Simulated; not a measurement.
```yaml
crystal:
  periodic: [false, false, false]
  atoms:
    - {symbol: Cd, position_ang: [1.637143, 0.007843, 1.148534]}
    - {symbol: I, position_ang: [0.968337, -0.349086, 3.757817]}
    - {symbol: I, position_ang: [3.859771, 0.372133, -0.371454]}
    - {symbol: N, position_ang: [0.314709, 1.743078, 0.183691]}
    - {symbol: C, position_ang: [0.792208, 2.692278, -0.675291]}
    - {symbol: C, position_ang: [-0.255524, 3.555833, -0.953895]}
    - {symbol: N, position_ang: [-1.294255, 3.046246, -0.230275]}
    - {symbol: N, position_ang: [-0.950189, 1.951333, 0.456673]}
    - {symbol: H, position_ang: [1.835051, 2.668194, -1.017735]}
    - {symbol: H, position_ang: [-0.341646, 4.450617, -1.577146]}
    - {symbol: H, position_ang: [-2.252915, 3.397088, -0.154657]}
    - {symbol: N, position_ang: [0.291233, -1.740193, 0.241333]}
    - {symbol: C, position_ang: [-0.346739, -2.690922, 0.986896]}
    - {symbol: C, position_ang: [-0.960712, -3.561870, 0.100539]}
    - {symbol: N, position_ang: [-0.638553, -3.054719, -1.124613]}
    - {symbol: N, position_ang: [0.117287, -1.954421, -1.039824]}
    - {symbol: H, position_ang: [-0.312716, -2.662516, 2.083797]}
    - {symbol: H, position_ang: [-1.570036, -4.460200, 0.235721]}
    - {symbol: H, position_ang: [-0.892463, -3.410706, -2.050110]}
basis:
  gaussian: {orbitals: def2-TZVP}
magnetization: {spin_polarized: true, initial_magnetization: 2}
hamiltonian: {xc: pbe0, dispersion: d4}
scf: {omitted_lower_state_checks: [starts]}
output: {orbitals: {seedname: orbitals}}
```

```sh
$ dft run in.yaml --threads 6 --pin off --events-out ev --progress --plain --max-ram 7833MiB
```

Problem. Does this run fit into the memory that it is given?

Solution. No. It has 486 basis functions, and the program plans for 9 GiB where 8 GiB are given.

Cost: the PBE0-D4/def2-TZVP single point behind this (19 atoms in its input) lasted 14 s of wall time on 6 threads of Intel Xeon at 2.5 GHz. The host was shared with other jobs. The program was a development build.
